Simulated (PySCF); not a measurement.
HS, charge -1, singlet, geometry from GFN2-xTB (a state made from the parent by changing its charge). Base run: HF/6-31G** (PySCF).

Input for PySCF:
```python
from pyscf import gto, scf

mol = gto.Mole()
mol.atom = '''
    S    -0.000000   -0.000000   -0.078642
    H     0.000000    0.000000    1.258277
'''
mol.basis = '6-31g**'
mol.charge = -1
mol.spin = 0
mol.verbose = 5
mol.build()

mf = scf.RHF(mol)
mf.kernel()
```

Variants of this job, named by their change:

| change | E (Eh) | HOMO (eV) | HOMO-LUMO gap (eV) |
|---|---|---|---|
| base | -398.09594 | -1.90 | 14.37 |
| functional = m062x | -398.76301 | -0.15 | 9.99 |
| functional = m06l | -398.78496 | 1.90 | 6.23 |
| functional = wb97m_v | -398.76025 | -1.17 | 12.21 |
| functional = b3lyp; dispersion = d4 | -398.80713 | 1.29 | 7.35 |
| functional = scan | -398.82042 | 1.89 | 6.26 |
| functional = blyp | -398.77527 | 2.49 | 5.54 |
| functional = r2scan | -398.75951 | 1.88 | 6.28 |
| functional = tpss | -398.80913 | 2.09 | 5.96 |
| functional = o3lyp | -398.78083 | 1.74 | 6.74 |
| functional = revpbe | -398.71198 | 2.25 | 5.69 |
| functional = bhandhlyp | -398.78465 | -0.08 | 10.02 |
| functional = pbe0; dispersion = d4 | -398.64649 | 0.95 | 7.91 |

Total energies compare only within one method and basis.
